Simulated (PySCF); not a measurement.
How methods differ on the ionisation energy of Pa⁵³⁺

Pa⁵³⁺ [Kr] 4d2 (3F) → Pa⁵⁴⁺ [Kr] 4d1 (2D), as a difference of total energies. All numbers are calculated (PySCF 2.14, scalar relativity by spin-free X2C-1e, in an uncontracted even-tempered set (18 s from 7.4 bohr⁻², ratio 2.5; 14 p from 9.7 bohr⁻², ratio 2.5; 8 d from 9.7 bohr⁻², ratio 2.5; 4 f from 39 bohr⁻², ratio 2.7; 3 g from 59 bohr⁻², ratio 2.7)). Correlated levels: outer shells: [Ar] 3d10 frozen; virtual orbitals above 40 to 60 times the deepest correlated orbital energy dropped. The calculations carry no spin-orbit coupling.

```csv
method,ionisation energy (eV)
UHF,3089.4
LDA,3090.8
PBE,3091.2
PBE0,3091.2
r2SCAN,3091.0
MP2 (outer shells),3089.1
SCS-MP2 (outer shells),3089.1
```

Spin-orbit coupling is strong in these open shells (close to jj coupling). The scalar numbers leave it out and a first-order estimate fails, so it can dominate the gap to the real levels.

Breit and QED terms and the two-electron picture change are absent.

For comparison: 3119 ± 5 eV (theoretical estimate listed by NIST; NIST Atomic Spectra Database, ionization energies).
